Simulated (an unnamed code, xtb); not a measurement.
**Relative energy of two isomers of C3H10SSi**

Structure a: `CC(C)([SiH3])S`, a singlet. Structure b: `C[C@@H]([SiH3])CS`, a singlet. Both are isolated molecules in the gas phase, relaxed with PBE-D3(BJ)/def2-SVP; the shapes shown needn't be the lowest conformers.

a (Å):

```csv
atom,x (Å),y (Å),z (Å)
C,-0.7675,0.4772,0.4280
C,-0.5504,-0.7174,-0.5127
C,0.5264,-0.4115,-1.5584
S,-2.2003,-1.0247,-1.3294
Si,-0.1550,-2.3014,0.4903
H,-1.5627,0.2801,1.1753
H,0.1697,0.7073,0.9759
H,-1.0541,1.3837,-0.1476
H,1.4969,-0.1892,-1.0644
H,0.2369,0.4698,-2.1692
H,0.6881,-1.2636,-2.2498
H,-1.2093,-2.5307,1.5352
H,-0.0946,-3.4800,-0.4450
H,1.1871,-2.1728,1.1738
H,-1.7841,-2.0467,-2.1301
```

b (Å):

```csv
atom,x (Å),y (Å),z (Å)
C,2.4866,0.4216,-0.6476
C,1.4864,0.2365,0.5021
C,2.1305,-0.3191,1.7802
S,3.4790,0.7122,2.5020
Si,0.0205,-0.8720,-0.0263
H,3.3357,1.0562,-0.3188
H,2.9075,-0.5526,-0.9761
H,2.0157,0.8995,-1.5298
H,1.0310,1.2243,0.7481
H,-0.6621,-0.2864,-1.2335
H,-0.9835,-0.9921,1.0906
H,0.5181,-2.2513,-0.3740
H,2.6273,-1.2917,1.5757
H,1.3751,-0.5070,2.5703
H,2.6835,1.7676,2.8364
```

Quicker runs give these differences E(b) − E(a): GFN2-xTB +0.045 eV; HF/STO-3G −0.149 eV (at GFN2-xTB geometries); r2SCAN-D4/def2-SVP +0.097 eV (at GFN2-xTB geometries).

Estimate E(b) − E(a) at the level CCSD(T)/def2-SVP + ΔMP2/def2-TZVPP.

Calculated at CCSD(T)/def2-SVP + ΔMP2/def2-TZVPP: E(b) − E(a) = +0.106 eV, so structure a lies lower.

How the difference moves with the method:

| level | geometry | E(b) − E(a) (eV) | departure from the last row (eV) | job, with rough time for the two |
| --- | --- | --- | --- | --- |
| GFN2-xTB | GFN2-xTB | +0.045 | −0.061 | optimisation |
| HF/STO-3G | GFN2-xTB | −0.149 | −0.255 | single point, 2.9 s |
| r2SCAN-D4/def2-SVP | GFN2-xTB | +0.097 | −0.009 | single point, 16 s |
| PBE-D3(BJ)/def2-SVP | PBE-D3(BJ)/def2-SVP | +0.072 | −0.034 | optimisation, 87 s |
| HF/def2-SVP | PBE-D3(BJ)/def2-SVP | +0.022 | −0.084 | part of the CCSD(T) run |
| MP2/def2-SVP | PBE-D3(BJ)/def2-SVP | +0.130 | +0.024 | part of the CCSD(T) run |
| CCSD(T)/def2-SVP | PBE-D3(BJ)/def2-SVP | +0.109 | +0.003 | single point |
| CCSD(T)/def2-SVP + ΔMP2/def2-TZVPP | PBE-D3(BJ)/def2-SVP | +0.106 |  | single point, 2.5 min |

As drawn, both hold the same kinds of bond in the same numbers. Structure a has 2 methyl groups, b 1.

HF/STO-3G puts the two in the other order. The largest departure from CCSD(T)/def2-SVP + ΔMP2/def2-TZVPP is that of HF/STO-3G, 0.255 eV. The last row adds to CCSD(T) the change of the MP2 difference between the two basis sets, here −0.003 eV.

With thermal terms from frequencies at re-optimised GFN2-xTB minima (ideal gas, soft modes damped towards free rotors, one conformer each, 298.15 K, 1 atm): the zero-point term adds +0.015 eV; ΔH is +0.116 and ΔG +0.106 eV.

The correlated steps freeze 13 core orbitals. Mirror images aren't counted in ΔG. Run with the unnamed code, xtb 6.7.1; the last row on 2 threads of Intel(R) Xeon(R) Processor @ 2.50GHz (Skylake/Cascade Lake) on a shared host.
